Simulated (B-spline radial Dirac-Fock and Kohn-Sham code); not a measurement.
Magnetic form factor of the 4d shell of Md⁶³⁺

System: mendelevium as Md⁶³⁺ in the configuration [Kr] 4d2.

Calculated with a radial B-spline solver, using configuration-average Dirac-Fock orbitals. ⟨j_K⟩ is the integral of the 4d radial density with the spherical Bessel function j_K(4πsr), s = sin θ/λ.

| s (Å⁻¹) | ⟨j0⟩ | ⟨j2⟩ | ⟨j4⟩ |
| --- | --- | --- | --- |
| 0 | 1.0000 | 0.0000 | 0.0000 |
| 0.05 | 0.9985 | 0.0006 | 0.0000 |
| 0.06 | 0.9978 | 0.0009 | 0.0000 |
| 0.08 | 0.9961 | 0.0015 | 0.0000 |
| 0.1 | 0.9940 | 0.0024 | 0.0000 |
| 0.12 | 0.9913 | 0.0035 | 0.0000 |
| 0.16 | 0.9847 | 0.0061 | 0.0000 |
| 0.2 | 0.9761 | 0.0095 | 0.0000 |
| 0.25 | 0.9629 | 0.0147 | 0.0001 |
| 0.31 | 0.9435 | 0.0224 | 0.0002 |
| 0.4 | 0.9074 | 0.0364 | 0.0005 |
| 0.5 | 0.8587 | 0.0549 | 0.0012 |
| 0.63 | 0.7840 | 0.0825 | 0.0028 |
| 0.8 | 0.6726 | 0.1214 | 0.0068 |
| 1.01 | 0.5255 | 0.1678 | 0.0153 |
| 1.27 | 0.3498 | 0.2123 | 0.0321 |

Radial moments of the shell: ⟨r²⟩ = 0.08186, ⟨r⁴⟩ = 0.009750, ⟨r⁶⟩ = 0.001508 in powers of bohr.
